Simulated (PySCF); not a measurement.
cadmium atom (Cd), singlet (core potentials on Cd). Base run: DF-M062X/def2-TZVPD in PySCF.

The PySCF input:
```python
from pyscf import gto, scf, dft
import numpy

mol = gto.M(
    atom='''
Cd    0.00000000    0.00000000    0.00000000
''',
    basis='def2-tzvpd',
    ecp={'Cd': 'def2-tzvpd'},
    verbose=4,
)
print('smallest overlap eigenvalue', numpy.linalg.eigvalsh(mol.intor('int1e_ovlp'))[0])

mf = dft.RKS(mol)
mf.xc = 'm062x'
mf = mf.density_fit(auxbasis='def2-universal-jkfit')
mf.kernel()
```

Variants of this job, named by their change:

| change | ΔE vs base (µEh) | basis functions | orbitals kept | SCF cycles |
|---|---|---|---|---|
| base | 0.0 | 40 | 40 | 7 |
| remove_linear_dep_ threshold = 1e-8 | 0.0 | 40 | 40 | 7 |
| cart = on | -764 | 46 | 46 | 8 |
| remove_linear_dep_ threshold = 1e-4 | 0.0 | 40 | 40 | 7 |
| remove_linear_dep_ threshold = 1e-2 | 0.0 | 40 | 40 | 7 |
| remove_linear_dep_ threshold = 1e-6 | 0.0 | 40 | 40 | 7 |
| remove_linear_dep_ threshold = 1e-5 | 0.0 | 40 | 40 | 7 |
| remove_linear_dep_ threshold = 1e-3 | 0.0 | 40 | 40 | 7 |
